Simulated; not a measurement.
Results of a calculation; reference values are marked as such.
Task: Isoelectronic series with 53 electrons, all held in the configuration [Kr] 4d10 4f7, which need not be the ground one along the series. Level of theory: Dirac Kohn-Sham, PBEsol, spin-unpolarised, spherical densities, finite nucleus; open shells are shared between the two j in proportion to 2j + 1; Fermi nuclear charge, rms radius of each element as measured or else 0.836 A^(1/3) + 0.57 fm (a radial shooting solver on a logarithmic mesh with Libxc functionals). Total energies (hartree) and orbital eigenvalues (hartree):

ion    E (hartree)      4f7/2      4f5/2
Ir24+  -17599.5422  -26.51447  -26.67617
Np40+  -27933.2315  -66.29838  -66.86095
Md48+  -34333.1325  -92.21411  -93.13234
Mt56+  -41742.4322  -122.0962  -123.5111
Ts64+  -50394.3726  -155.9213  -158.0056

Estimate the row of At32+.

Result: E (hartree) -22390.1879; 4f7/2 -44.38088; 4f5/2 -44.69987.

Run times: 6 timed runs behind this took 0.12 to 0.13 s of wall time each (median 0.12 s), on one thread (processor not recorded).
